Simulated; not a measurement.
Computed with an electronic-structure code on PBE0-D4/def2-TZVP structures; ΔE is electronic, products minus reactants. CBS: MP2 limit from def2 TZ/QZ plus the TZ coupled-cluster correction, frozen cores. This one scheme is used for every species. Functionals use def2-TZVPP. B3LYP here is the variant with VWN-RPA as its local correlation; programs differ in this.

Consider the hydrogenolysis of the Si–C bond: `C[Si](F)(F)Cl` + H₂ → `F[SiH](F)Cl` + CH₄.

`C[Si](F)(F)Cl`:

```xyz
8

C    -0.913    0.325   -0.297
Si    0.766   -0.241    0.168
F     1.274   -1.372   -0.815
F     1.810    0.944    0.072
Cl    0.844   -0.983    2.055
H    -0.908    0.717   -1.316
H    -1.622   -0.503   -0.245
H    -1.250    1.113    0.379
```

H₂:

Z-matrix (Å, degrees):
```
H
H 1 0.746
```

`F[SiH](F)Cl`:

Cartesian coordinates in Å:
```
F -0.150 1.209 -1.023
Si -0.056 -0.043 -0.069
F -1.379 -0.091 0.787
Cl 1.520 0.191 1.170
H 0.065 -1.266 -0.865
```

CH₄:

Z-matrix (Å, degrees):
```
C
H 1 1.090
H 1 1.090 2 109.5
H 1 1.090 2 109.5 3 -120.0
H 1 1.090 2 109.5 3 120.0
```

| level | ΔE (kcal/mol) |
| --- | --- |
| r2SCAN-D4 | -1.0 |
| ωB97X-V | -2.1 |
| B3LYP | -4.6 |
| MP2/def2-QZVPP | -1.4 |

Task: What does CCSD(T)/CBS give? (Estimate.)

Result: the program gave: -2.0 kcal/mol. The listed levels differ from it by 1.0, -0.1, -2.6, 0.6 kcal/mol.

Task: What do rigid-rotor, harmonic-oscillator terms from PBE0-D4/def2-TZVP frequencies (298.15 K, 1 bar) make of the CCSD(T)/CBS value? (An estimate is asked.)

Result: the program gave: ΔZPE = +4.0 kcal/mol, ΔH = +1.1 kcal/mol, ΔS = 19 J/(mol·K), ΔG = -0.2 kcal/mol.

Largest T1 diagnostic among the species: 0.011.

The D4 term adds +2.2 kcal/mol with B3LYP and +1.2 kcal/mol with PBE0; it sums over pairs of atoms, weighted by their polarisabilities, and B3LYP, whose exchange is more repulsive, gets the larger term. At CCSD(T), def2-SVP lies −3.0 kcal/mol from the extrapolated value and def2-TZVPP −0.5 kcal/mol. In def2-TZVPP, CCSD(T) changes the Hartree–Fock value by +4.7 kcal/mol (the triples alone add +0.9 kcal/mol) and MP2 changes it by +5.5 kcal/mol.

CCSD(T)/CBS has its own doubt, a few kJ/mol and more with outer-core shells, so smaller differences from it don't rank the levels.

Wall-clock times of runs on species here (2 to 8 atoms): CCSD(T)/def2-SVP single point (4 runs), 0.1 to 1.9 s each; r2SCAN-D4/def2-TZVPP single point (4 runs), 0.2 to 7 s each; wB97X-V/def2-TZVPP single point (4 runs), 0.15 to 9 s each; PBE0-D4/def2-TZVP relaxation (4 runs), 0.15 to 26 s each; CCSD(T)/def2-TZVPP single point (4 runs), 0.1 to 46 s each; PBE0-D4/def2-TZVP vibrational analysis (4 runs), 0.15 to 60 s each. They ran on 2 to 4 threads of Intel Xeon Platinum 8488C (where recorded). Some hosts were shared, and the program was a development build.
